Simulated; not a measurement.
A set of 12 reactions (substitution), with CCSD(T)/CBS values in kJ/mol:

| reaction | ΔE |
| --- | --- |
| `COB(S)Cl` + `C[NH][SnH2][OH]` → `C[N](C)[SnH2][OH]` + `OB(S)Cl` | -22.9 |
| `NCCCF` + NH₃ → `NCCN` + `CF` | 47.6 |
| `C=C[CH2][Al]([F])[F]` + `O[Si](F)(F)F` → `C=CO[Si](F)(F)F` + `[CH3][Al]([F])[F]` | 31.7 |
| `C=COCCCC` + CH₃SH → `CCSC` + `C=COCC` | -0.9 |
| `OC([SiH3])O[SiH3]` + H₂S → `OC([SiH3])S` + `O[SiH3]` | -9.2 |
| `C#CCO` + `BN` → `BNCO` + `C#C` | 14.1 |
| `C#CCO` + `BCO` → `BCOCO` + `C#C` | 8.7 |
| `C[CH](C)[InH][CH](C)C` + `[NH2][GeH2][OH]` → `C[NH][GeH2][OH]` + `C[CH2][InH][CH](C)C` | 30.2 |
| `C[S][GeH]` + `N[Si](O)(F)F` → `CO[Si](N)(F)F` + `[SH][GeH]` | 58.8 |
| `CB[Te]C` + `C[SiH](O)F` → `CO[SiH](C)F` + `CB[TeH]` | 65.2 |
| `[SiH3]CC1C[SiH2]1` + NH₃ → `NC1C[SiH2]1` + `C[SiH3]` | 31.0 |
| `C#CCC#N` + `C=C=N` → `C#CN=C=C` + `CC#N` | 23.2 |

Calculated with an electronic-structure code (gas phase, PBE0-D4/def2-TZVP geometries, no zero-point term in ΔE). CCSD(T)/CBS adds triple-zeta CCSD(T) − MP2 to the extrapolated MP2 energy (def2 sets, frozen cores). This one scheme is used for every species. Functionals use def2-TZVPP. B3LYP here is the variant with VWN-RPA as its local correlation; programs differ in this. def2 core potentials past Kr. For Ge, In, Sn, Te outer-core shells are correlated without core-valence functions, which leaves a few kJ/mol of doubt a bond. Scalar relativity is left out up to krypton. Each species was taken in one conformer, which may not be the lowest. Close contacts that the SMILES don't draw, and that count in the energies: O···B 1.68 Å in `BCO`.

Give the mean, mean absolute and largest difference (level minus CCSD(T)/CBS, kJ/mol) for: PBE-D4, r2SCAN-D4, B2PLYP, PBE, B3LYP, HF/def2-TZVPP, MP2/def2-TZVPP, SCS-MP2/def2-TZVPP, CCSD/def2-TZVPP, CCSD(T)/def2-TZVPP, MP2/def2-QZVPP, SCS-MP2/def2-QZVPP, MP2/CBS(def2), CCSD/CBS(def2). (Estimate.)

The calculation gave: 
```
             level  mean  mean absolute  largest
            PBE-D4  -2.6            6.4    -22.6
         r2SCAN-D4  -2.0            4.9    -19.5
            B2PLYP  -3.4            5.7    -11.2
               PBE  -3.3            7.6    -23.0
             B3LYP  -6.1            9.7    -17.9
     HF/def2-TZVPP  -8.3           13.6    -32.5
    MP2/def2-TZVPP   1.8            3.1      8.8
SCS-MP2/def2-TZVPP  -0.5            2.1     -4.4
   CCSD/def2-TZVPP  -1.5            4.2     -9.5
CCSD(T)/def2-TZVPP  -0.6            2.6      6.6
    MP2/def2-QZVPP   2.1            4.4      8.1
SCS-MP2/def2-QZVPP  -0.2            1.0      1.8
     MP2/CBS(def2)   2.4            5.4      9.8
    CCSD/CBS(def2)  -0.8            1.9     -4.6
```

The largest T1 diagnostic in the set is 0.015, for `C#CN=C=C` (customary mark 0.02).

CCSD(T)/CBS is a level of theory with its own doubt, and the functionals carry their triple-zeta basis error, so these figures describe this set and don't rank the functionals.

Wall times of runs on species here (3 to 22 atoms): PBE-D4/def2-TZVPP single point (45 runs), 0.2 to 11 s each on 2 to 4 threads, plus one NVIDIA H100 GPU for 4 of the runs; PBE0-D4/def2-TZVPP single point (45 runs), 0.25 to 14 s each on 2 to 4 threads, plus one NVIDIA H100 GPU for 4 of the runs; CCSD(T)/def2-QZVPP single point (11 runs), 6 to 65 s each on 2 to 4 threads, plus one NVIDIA H100 GPU for 2 of the runs; MP2/def2-QZVPP single point (33 runs), 3.3 to 55 s each on 2 to 4 threads, plus one NVIDIA H100 GPU for 5 of the runs; CCSD(T)/def2-TZVPP single point (45 runs), 0.3 s to 22 min each on 2 to 4 threads, plus one NVIDIA H100 GPU for 6 of the runs; PBE0-D4/def2-TZVP vibrational analysis (34 runs), 2.9 s to 6 min each on 2 to 4 threads. They ran on various AMD EPYC, Arm Neoverse and Intel Xeon processors (where recorded). Some hosts and some GPUs were shared with other jobs. The program was a development build.
